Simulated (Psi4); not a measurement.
C2H5, charge +1, singlet, at a GFN2-xTB geometry (a state made from the parent by changing its charge); BLYP/6-31G** run with Psi4.

Psi4 was given this input:
```
memory 2 GB

molecule {
1 1
C     0.73149949   -0.11379721   -0.00501534
C    -0.63067040    0.14198877   -0.00022929
H     1.47429024    0.67438726   -0.10389260
H     1.12056285   -1.12450943    0.09092181
H    -1.11179911   -0.36768008    0.86634101
H    -0.93972155    1.18105279   -0.10094890
H    -1.14830696   -0.53239995   -0.72095357
}

set {
  basis 6-31g**
  guess core
}

energy('blyp')
print_variables()
```

Question: Write the output that Psi4 gives for this input, abridged.

Answer: 
```
   => Loading Basis Set <=

    Name: 6-31G**
    Role: ORBITAL
    Keyword: BASIS

         ---------------------------------------------------------
                                   SCF
               by Justin Turney, Rob Parrish, Andy Simmonett
                          and Daniel G. A. Smith
                              RKS Reference
         ---------------------------------------------------------

  ==> Geometry <==

    Molecular point group: c1
    Full point group: C1

    Geometry (in Angstrom), charge = 1, multiplicity = 1:

       Center              X                  Y                   Z               Mass
    ------------   -----------------  -----------------  -----------------  -----------------
         C            0.710829424994    -0.119576506363    -0.003940184544    12.000000000000
         C           -0.651340465006     0.136209473637     0.000845865456    12.000000000000
         H            1.453620174994     0.668607963637    -0.102817444544     1.007825032230
         H            1.099892784994    -1.130288726363     0.091996965456     1.007825032230
         H           -1.132469175006    -0.373459376363     0.867416165456     1.007825032230
         H           -0.960391615006     1.175273493637    -0.099873744544     1.007825032230
         H           -1.168977025006    -0.538179246363    -0.719878414544     1.007825032230

  Running in c1 symmetry.

  Rotational constants: A =      3.46950  B =      0.85164  C =      0.76330 [cm^-1]
  Rotational constants: A = 104013.10487  B =  25531.47663  C =  22883.10654 [MHz]
  Nuclear repulsion =   38.083987723989111

  Charge       = 1
  Multiplicity = 1
  Electrons    = 16
  Nalpha       = 8
  Nbeta        = 8

  ==> Algorithm <==

  SCF Algorithm Type is DF.
  DIIS enabled.
  MOM disabled.
  Fractional occupation disabled.
  Guess Type is CORE.
  Energy threshold   = 1.00e-06
  Density threshold  = 1.00e-06
  Integral threshold = 1.00e-12

  ==> Primary Basis <==

  Basis Set: 6-31G**
    Blend: 6-31G**
    Number of shells: 27
    Number of basis functions: 55
    Number of Cartesian functions: 55
    Spherical Harmonics?: false
    Max angular momentum: 2

  ==> DFT Potential <==

   => LibXC <=

    Version 7.1.2
    S. Lehtola, C. Steigemann, M. J. T. Oliveira, and M. A. L. Marques,  SoftwareX 7, 1–5 (2018) (10.1016/j.softx.2017.11.002)

   => Composite Functional: BLYP <=

    BLYP GGA Exchange-Correlation Functional

    P.J. Stephens et. al., J. Phys. Chem., 98, 11623-11627, 1994
    B. Miehlich et. al., Chem. Phys. Lett., 157(3), 200-206 1989

    Deriv               =              1
    GGA                 =           TRUE
    Meta                =          FALSE

    Exchange Hybrid     =          FALSE
    MP2 Hybrid          =          FALSE

   => Exchange Functionals <=

    1.0000     XC_GGA_X_B88

   => Correlation Functionals <=

    1.0000     XC_GGA_C_LYP

   => LibXC Density Thresholds  <==

    XC_GGA_C_LYP:  1.00E-14
    XC_GGA_X_B88:  1.00E-15

   => Molecular Quadrature <=

    Radial Scheme          =       TREUTLER
    Pruning Scheme         =           NONE
    Nuclear Scheme         =       TREUTLER

    Blocking Scheme        =         OCTREE
    BS radius alpha        =              1
    Pruning alpha          =              1
    Radial Points          =             75
    Spherical Points       =            302
    Total Points           =         151263
    Total Blocks           =           1183
    Max Points             =            256
    Max Functions          =             55
    Weights Tolerance      =       1.00E-15

   => Loading Basis Set <=

    Name: (6-31G** AUX)
    Role: JKFIT
    Keyword: DF_BASIS_SCF

  ==> Integral Setup <==

  SCF_SUBTYPE=INCORE selected. In-core MEM_DF algorithm will be used.
  Using in-core AOs.

  ==> MemDFJK: Density-Fitted J/K Matrices <==

    J tasked:                   Yes
    K tasked:                    No
    wK tasked:                   No
    Algorithm:                 Core
    Schwarz Cutoff:           1E-12
    Mask sparsity (%):       0.0000
    Fitting Condition:        1E-10

   => Auxiliary Basis Set <=

  Basis Set: (6-31G** AUX)
    Blend: CC-PVDZ-JKFIT
    Number of shells: 93
    Number of basis functions: 287
    Number of Cartesian functions: 287
    Spherical Harmonics?: false
    Max angular momentum: 3

  Minimum eigenvalue in the overlap matrix is 6.7897396903E-03.
  Reciprocal condition number of the overlap matrix is 1.0376136966E-03.
    Using symmetric orthogonalization.

  ==> Pre-Iterations <==

  SCF Guess: Core (One-Electron) Hamiltonian.

   -------------------------------------------------------
    Irrep   Nso     Nmo     Nalpha   Nbeta   Ndocc  Nsocc
   -------------------------------------------------------
     A         55      55       8       8       8       0
   -------------------------------------------------------
    Total      55      55       8       8       8       0
   -------------------------------------------------------

  ==> Iterations <==

                           Total Energy        Delta E     RMS |[F,P]|

   @DF-RKS iter   1:   -64.68220751472236   -6.46822e+01   8.39532e-02 DIIS/ADIIS
   @DF-RKS iter   2:   -70.02476910935665   -5.34256e+00   4.62567e-02 DIIS/ADIIS
   @DF-RKS iter   3:   -77.94471323835668   -7.91994e+00   2.11931e-02 DIIS/ADIIS
   @DF-RKS iter   4:   -78.54776728546216   -6.03054e-01   1.23301e-02 DIIS/ADIIS
   @DF-RKS iter   5:   -78.66803927039598   -1.20272e-01   8.93260e-03 DIIS/ADIIS
   @DF-RKS iter   6:   -78.81060680793821   -1.42568e-01   5.91160e-04 DIIS/ADIIS
   @DF-RKS iter   7:   -78.81145705384699   -8.50246e-04   2.92387e-04 DIIS/ADIIS
   @DF-RKS iter   8:   -78.81166816819301   -2.11114e-04   1.80328e-05 DIIS
   @DF-RKS iter   9:   -78.81166865320391   -4.85011e-07   6.53198e-06 DIIS
   @DF-RKS iter  10:   -78.81166873849909   -8.52952e-08   1.35187e-06 DIIS
   @DF-RKS iter  11:   -78.81166874127970   -2.78061e-09   3.17942e-07 DIIS
  Energy and wave function converged.

  ==> Post-Iterations <==

   Electrons on quadrature grid:
      Ntotal   =   15.9999963510 ; deviation = -3.649e-06

    Orbital Energies [Eh]
    ---------------------

    Doubly Occupied:

[...]
    Virtual:

[...]
    Final Occupation by Irrep:
              A
    DOCC [     8 ]
    NA   [     8 ]
    NB   [     8 ]

  @DF-RKS Final Energy:   -78.81166874127970

   => Energetics <=

    Nuclear Repulsion Energy =             38.0839877239891109
    One-Electron Energy =                -175.1045898522690720
    Two-Electron Energy =                  70.5256708296190311
    DFT Exchange-Correlation Energy =     -12.3167374426187770
    Empirical Dispersion Energy =           0.0000000000000000
    VV10 Nonlocal Energy =                  0.0000000000000000
    Total Energy =                        -78.8116687412797035

Computation Completed

Properties will be evaluated at   0.000000,   0.000000,   0.000000 [a0]

Properties computed using the SCF density matrix

 Multipole Moments:

 ------------------------------------------------------------------------------------
     Multipole            Electronic (a.u.)      Nuclear  (a.u.)        Total (a.u.)
 ------------------------------------------------------------------------------------

 L = 1.  Multiply by 2.5417464519 to convert [e a0] to [Debye]
 Dipole X            :          0.8148422           -0.6640329            0.1508092
 Dipole Y            :         -0.0696299           -0.1856620           -0.2552918
 Dipole Z            :         -0.0115156            0.0345397            0.0230240
 Magnitude           :                                                    0.2974012

 ------------------------------------------------------------------------------------

  Variable Map:
  ----------------------------------------------------------------------------
[...]
  Array Variable Map:
  ----------------------------------------------------------------------------
[...]
[...]
```
